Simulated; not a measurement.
One start relaxed at several levels (unnamed code in def2-TZVP; the program runs unrestricted): CuH, multiplicity 3.

```xyz
2

Cu     0.4035     0.1245    -0.5849
H     -0.4035    -0.1245     0.5849
```
Charge 0, spin multiplicity 3.

Bonds are judged by distance (1.2 times the sum of covalent radii, 1.32 for bridging hydrogen, 1.5 where pieces are held stiffly; atoms across a flat four-ring of two O, N, S or halogen bridges, and doubly bridged s-block atoms, are not joined).

The multiplicity alone is fixed; the levels may sit in different spatial states. CCSD(T) was run as well and is left out as doubtful (T1 = 0.069).

| level | first stationary point | lowering from it (kcal/mol) | final structure | point group | Cu–H bonds (Å) | lowest mode (cm⁻¹) | rough cost (core-s, shared machine) |
|---|---|---|---|---|---|---|---|
| PBE | minimum | 0.0 | same bonds | C∞v | 1.626 | 1240 | 20 |
| r2SCAN | minimum | 0.0 | same bonds | C∞v | 1.581 | 1428 | 40 |
| B3LYP (VWN5) | minimum | 0.0 | same bonds | C∞v | 1.599 | 1377 | 30 |
| PBE0 | minimum | 0.0 | same bonds | C∞v | 1.575 | 1495 | 30 |

PBE: At this level the state lies 57.1 kcal/mol above the end found at multiplicity 1.
PBE, B3LYP (VWN5), PBE0: At the end point <S²> = 2.00.
r2SCAN: At this level the state lies 51.1 kcal/mol above the end found at multiplicity 1.
r2SCAN: At the end point <S²> = 2.01.
B3LYP (VWN5): At this level the state lies 56.2 kcal/mol above the end found at multiplicity 1.
PBE0: At this level the state lies 53.9 kcal/mol above the end found at multiplicity 1.
